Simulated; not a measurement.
Results of a calculation; reference values are marked as such.
The radium ion Ra55+, 33 electrons, occupied as [Ar] 3d10 4s2 4p3 (the NIST ground configuration).

Level of theory: Dirac Kohn-Sham, LB94 model potential, spin-unpolarised, spherical densities, finite nucleus; open shells fill j = l - 1/2 first; Fermi nuclear charge, rms radius 5.7211 fm (a radial shooting solver on a logarithmic mesh with Libxc functionals).

Energy parts (hartree):
kinetic: 27622.1362
electron-nucleus: -53988.6490
Hartree: 4018.0203
(The LB94 potential has no energy functional, so no total or exchange-correlation energy is given.)

Orbitals (lengths in bohr, moments of r in powers of bohr; r(max) is where P^2 peaks; r(90%) holds 90 % of the orbital's charge):
[
 {"orbital": "1s1/2", "occ.": "2", "eigenvalue (hartree)": "-3945.451", "r(90%)": "0.0268", "<r>": "0.01455", "r(max)": "0.008778"},
 {"orbital": "2s1/2", "occ.": "2", "eigenvalue (hartree)": "-818.1505", "r(90%)": "0.0950", "<r>": "0.06027", "r(max)": "0.05181"},
 {"orbital": "2p1/2", "occ.": "2", "eigenvalue (hartree)": "-793.4703", "r(90%)": "0.0825", "<r>": "0.04901", "r(max)": "0.03732"},
 {"orbital": "2p3/2", "occ.": "4", "eigenvalue (hartree)": "-679.2827", "r(90%)": "0.0953", "<r>": "0.05866", "r(max)": "0.04576"},
 {"orbital": "3s1/2", "occ.": "2", "eigenvalue (hartree)": "-283.8974", "r(90%)": "0.228", "<r>": "0.1547", "r(max)": "0.1450"},
 {"orbital": "3p1/2", "occ.": "2", "eigenvalue (hartree)": "-272.7704", "r(90%)": "0.219", "<r>": "0.1453", "r(max)": "0.1343"},
 {"orbital": "3p3/2", "occ.": "4", "eigenvalue (hartree)": "-245.8748", "r(90%)": "0.241", "<r>": "0.1617", "r(max)": "0.1507"},
 {"orbital": "3d3/2", "occ.": "4", "eigenvalue (hartree)": "-228.1610", "r(90%)": "0.216", "<r>": "0.1394", "r(max)": "0.1158"},
 {"orbital": "3d5/2", "occ.": "6", "eigenvalue (hartree)": "-222.4858", "r(90%)": "0.222", "<r>": "0.1443", "r(max)": "0.1203"},
 {"orbital": "4s1/2", "occ.": "2", "eigenvalue (hartree)": "-138.1681", "r(90%)": "0.436", "<r>": "0.3077", "r(max)": "0.3054"},
 {"orbital": "4p1/2", "occ.": "2", "eigenvalue (hartree)": "-133.3093", "r(90%)": "0.433", "<r>": "0.3021", "r(max)": "0.2992"},
 {"orbital": "4p3/2", "occ.": "1", "eigenvalue (hartree)": "-124.0840", "r(90%)": "0.465", "<r>": "0.3258", "r(max)": "0.3247"}
]

The highest occupied level is 4p3/2 at -3376.5 eV. The electron density at the nucleus is 4.447e+06 e/bohr^3. The density falls to 0.001 e/bohr^3 at r = 0.80 bohr. For comparison, the ionisation energy in NIST's Atomic Spectra Database is 3368 eV (theoretical). In exact Kohn-Sham theory the highest level is minus the ionisation energy, but local and semilocal functionals leave it too shallow, through self-interaction and a potential that decays too fast; potentials with the right tail come closer.

Beside tabulated values, note that spin-unpolarised runs miss the spin-polarisation part of the exchange energy of open shells.

The run behind this took 0.1 s on one thread (processor not recorded).
